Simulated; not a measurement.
Two isomers of C2H5BO2: A = `OC1(O)BC1`, B = `BC(=O)CO`.

Computed with an electronic-structure code on PBE0-D4/def2-TZVP structures; ΔE is electronic, products minus reactants. CBS: MP2 limit from def2 TZ/QZ plus the TZ coupled-cluster correction, frozen cores. Functionals use def2-TZVPP. B3LYP here is the variant with VWN-RPA as its local correlation; programs differ in this. Each species was taken in one conformer, which may not be the lowest. Close contacts that the SMILES don't draw, and that count in the energies: O···B 1.73 Å in `BC(=O)CO`.

A:

Z-matrix (Å, degrees):
```
C
O 1 1.398
B 1 1.538 2 115.0
O 1 1.381 2 115.0 3 -152.5
C 1 1.518 2 112.0 3 66.4
H 2 0.963 1 107.4 3 86.4
H 3 1.184 1 151.2 2 -67.5
H 4 0.965 1 107.9 2 -68.4
H 5 1.089 1 113.6 2 145.8
H 5 1.087 1 120.4 2 5.3
```

B:

Z-matrix (Å, degrees):
```
B
O 1 1.731
C 1 1.603 2 82.1
H 1 1.198 2 106.8 3 -118.4
H 1 1.204 2 106.3 3 115.7
C 2 1.467 1 90.8 3 -3.6
H 2 0.962 1 113.0 3 -117.8
O 3 1.198 1 140.0 2 -176.9
H 6 1.091 2 111.4 1 -114.3
H 6 1.090 2 109.0 1 123.1
```

Q: Which isomer does CCSD(T)/CBS put lower? Give the gap. (Best estimate.)

A: the program gave: B, by 18.7 kcal/mol.

Q: Give E(B) − E(A) in kcal/mol with PBE-D4, B3LYP-D4, r2SCAN-D4, CCSD(T)/def2-TZVPP, B3LYP, PBE0-D4, HF/def2-TZVPP. (An estimate is asked.)

A: The calculation gave: PBE-D4 -18.3, B3LYP-D4 -19.9, r2SCAN-D4 -17.8, CCSD(T)/def2-TZVPP -20.6, B3LYP -19.7, PBE0-D4 -16.8, HF/def2-TZVPP -19.9. None reverses the order clearly.

Q: Does the order hold for the free energy at 298.15 K (harmonic terms from PBE0-D4)? (Estimate.)

A: Computed: Yes: G(B) − G(A) = -18.4 kcal/mol, for one conformer each.

Largest T1 diagnostic: 0.014.

Leaving LDA and LC-ωPBE aside and taking each functional with its dispersion term where it has one, the values, not all of them listed here, spread over 5.3 kcal/mol, from BLYP-D4 to r2SCAN0-D4. LDA lies +3.6 kcal/mol from PBE without D4. From PBE to PBE0 (25 % exact exchange), in def2-TZVPP and without D4, E(B) − E(A) moves by +1.5 kcal/mol.

Wall-clock times of runs on species here (10 atoms): BLYP-D4/def2-TZVPP single point (2 runs), 3 to 3.4 s each; PBE0-D4/def2-TZVPP single point (2 runs), 3.2 to 3.9 s each; B3LYP-D4/def2-TZVPP single point (2 runs), 5.5 to 7 s each; r2SCAN0-D4/def2-TZVPP single point (2 runs), 6 to 7 s each; PBE0-D4/def2-TZVP relaxation (2 runs), 44 to 45 s each; CCSD(T)/def2-TZVPP single point (2 runs), 3 to 3.3 min each. They ran on 2 threads of Arm Neoverse V1 or Arm Neoverse V2. The hosts were shared with other jobs. The program was a development build.
